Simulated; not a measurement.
`C[SiH2]C` + `[I][GeH2][I]` → `C[SiH](C)I` + `[GeH3][I]` at 600 K and 1 bar (redistribution).

Calculated with an electronic-structure code (gas phase, PBE0-D4/def2-TZVP geometries, no zero-point term in ΔE). CCSD(T)/CBS adds triple-zeta CCSD(T) − MP2 to the extrapolated MP2 energy (def2 sets, frozen cores). def2 core potentials past Kr. For Ge, I outer-core shells are correlated without core-valence functions, which leaves a few kJ/mol of doubt a bond. Scalar relativity is left out up to krypton.

```csv
species,CCSD(T)/CBS energy (Eh),H − E (kJ/mol),S (J/(mol·K))
`C[SiH2]C`,-370.01595,290.4,379.7
`[I][GeH2][I]`,-2672.26499,85.6,396.9
`C[SiH](C)I`,-666.90817,279.9,446.6
`[GeH3][I]`,-2375.37957,95.8,331.0
```

H − E and S are ideal-gas, rigid-rotor, harmonic terms from PBE0-D4/def2-TZVP. 1 Eh = 2625.50 kJ/mol, R = 8.31446 J/(mol·K).

Question: By hand: ΔE, ΔH, ΔS and ΔG.

Answer: ΔE = (-666.90817) + (-2375.37957) − (-370.01595) − (-2672.26499) = -0.00680 Eh = -17.9 kJ/mol. Δ(H − E) = 279.9 + 95.8 − 290.4 − 85.6 = -0.3, so ΔH = -18.2 kJ/mol. ΔS = 446.6 + 331.0 − 379.7 − 396.9 = 1.0 J/(mol·K). ΔG = -18.2 − 600 × (1.0)/1000 = -18.8 kJ/mol.

Question: By hand: the equilibrium constant, and the temperature at which ΔG would vanish if ΔH and ΔS stayed fixed.

Answer: log₁₀ K = −ΔG/(RT ln 10) = 1.6. ΔH and −TΔS have one sign here, so there is no such temperature. One of them is within its doubt of zero, so this could turn.

The number of gas molecules stays the same, so ΔS is small and ΔH decides. A doubt of 5 kJ/mol in ΔE shifts log₁₀ K by 0.4 here. These are equilibria of isolated gas molecules and say nothing of rates. Largest T1 diagnostic: 0.009 (customary marks: 0.02 for closed shells, 0.045 for open ones).

Wall times of runs on species here (5 to 11 atoms): PBE0-D4/def2-TZVP relaxation (4 runs), 6.5 to 76 s each; PBE0-D4/def2-TZVP vibrational analysis (4 runs), 13 s to 2.9 min each. They ran on 2 to 4 threads of various AMD EPYC, Arm Neoverse and Intel Xeon processors (where recorded). Some hosts were shared, so the times are rough. The program was a development build.
